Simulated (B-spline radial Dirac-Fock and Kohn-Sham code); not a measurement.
# Levels of muonic ²⁰⁸Rn

Nucleus: ²⁰⁸Rn, Fermi distribution (skin thickness 2.3 fm), rms radius 5.5725 fm (measured, Angeli and Marinova 2013).

These are calculated numbers from a radial finite-basis atomic code; the model is the Dirac equation of a negative muon with reduced mass in the field of a spherical finite nucleus, with the Uehling potential to all orders; nuclear polarisation, deformation, hyperfine structure, self-energy, higher-order vacuum polarisation, relativistic recoil and electron screening are left out.

```tsv
level	binding (keV)	point nucleus, no QED (keV)	vacuum polarisation (keV)	⟨r⟩ (fm)
1s1/2	11290	23380	71.058	8.1
2s1/2	3900	6018	21.105	23.5
2p1/2	5268	6018	35.646	14.8
2p3/2	5062	5334	32.876	15.5
3s1/2	1922	2595	8.313	48.0
3p1/2	2346	2595	11.975	36.6
3p3/2	2293	2391	11.402	37.5
3d3/2	2397	2391	11.985	29.6
3d5/2	2345	2336	11.183	30.6
4d3/2	1343	1342	5.209	60.0
4d5/2	1322	1319	4.909	61.1
4f5/2	1323	1319	4.330	52.1
4f7/2	1312	1308	4.196	52.9
5f5/2	846.3	844.1	2.184	91.6
5f7/2	840.6	838.4	2.120	92.4
5g7/2	840.3	838.4	1.837	80.6
5g9/2	836.9	835.1	1.807	81.1
6g7/2	583.5	582.4	1.017	129.2
6g9/2	581.5	580.5	1.000	129.8
6h9/2	581.4	580.5	0.851	114.9
6h11/2	580.1	579.2	0.843	115.4
```

Problem. By how much does the finite nuclear size lower the 1s binding energy?

Solution. By 12160 keV, 52.01 % of the point-nucleus value (point value plus vacuum polarisation less the binding energy). The 1s orbit has ⟨r⟩ = 8.1 fm.
